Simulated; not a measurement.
Results of a calculation; reference values are marked as such.
Question: Species: Cf II. Configuration: [Rn] 5f10 7s1. Code: a radial shooting solver on a logarithmic mesh with Libxc functionals. Model: scalar-relativistic Kohn-Sham, PBE, spin-polarised, spherical densities, finite nucleus; open shells are filled with parallel spins first (spin-orbit coupling, left out, can overturn this in heavy ions); Fermi nuclear charge, rms radius 5.84 fm (estimated from 0.836 A^(1/3) + 0.57 fm). Some entries of the table are withheld. Estimate them.

| orbital | occ. | eigenvalue (Ry) | <r> (bohr) | <r^2> (bohr^2) |
|---|---|---|---|---|
| 1s up | 1 | -9958.517 | 0.01240 | 0.0002180 |
| 1s down | 1 | -9958.517 | 0.01240 | 0.0002180 |
| 2s up | 1 | -1909.049 | 0.05199 | 0.003227 |
| 2s down | 1 | -1909.047 | 0.05199 | 0.003227 |
| 2p up | 3 | -1548.927 | 0.04935 | 0.002991 |
| 2p down | 3 | -1548.925 | 0.04935 | 0.002991 |
| 3s up | 1 | -491.9746 | 0.1343 | 0.02069 |
| 3s down | 1 | -491.9373 | 0.1343 | 0.02069 |
| 3p up | 3 | -393.4410 | 0.1400 | 0.02278 |
| 3p down | 3 | -393.4015 | 0.1400 | 0.02278 |
| 3d up | 5 | -315.9720 | 0.1278 | 0.01909 |
| 3d down | 5 | -315.9408 | 0.1278 | 0.01908 |
| 4s up | 1 | -130.1623 | 0.2889 | 0.09418 |
| 4s down | 1 | -130.1384 | 0.2890 | 0.09419 |
| 4p up | 3 | -98.04804 | 0.3140 | 0.1119 |
| 4p down | 3 | -98.02829 | 0.3140 | 0.1119 |
| 4d up | 5 | -68.55401 | 0.3247 | 0.1211 |
| 4d down | 5 | -68.53188 | 0.3246 | 0.1211 |
| 4f up | 7 | -38.35312 | 0.3156 | 0.1159 |
| 4f down | 7 | -38.31754 | 0.3156 | 0.1158 |
| 5s up | 1 | -30.02248 | 0.5899 | 0.3888 |
| 5s down | 1 | -29.90910 | 0.5891 | 0.3878 |
| 5p up | 3 | -19.81566 | 0.6676 | 0.5001 |
| 5p down | 3 | -19.66963 | 0.6665 | 0.4985 |
| 5d up | 5 | -9.85011 | 0.7738 | 0.6798 |
| 5d down | 5 | -9.67766 | 0.7726 | 0.6781 |
| 6s up | 1 | -4.67680 | 1.300 | 1.891 |
| 6s down | 1 | -4.51806 | 1.307 | 1.912 |
| 6p up | 3 | (1) | 1.649 | 3.072 |
| 6p down | 3 | (2) | 1.663 | 3.123 |
| 5f up | 7 | -0.85623 | 1.183 | (3) |
| 7s up | 1 | -0.71554 | 3.547 | 14.13 |
| 5f down | 3 | -0.68719 | 1.208 | (4) |
| 7s down | 0 | -0.63717 | 3.559 | 14.21 |

Answer: 
(1) 6p up eigenvalue (Ry): -2.31372
(2) 6p down eigenvalue (Ry): -2.19272
(3) 5f up <r^2> (bohr^2): 1.746
(4) 5f down <r^2> (bohr^2): 1.841

Time and hardware: the run behind this needed 0.35 s of wall time on one thread (processor not recorded).
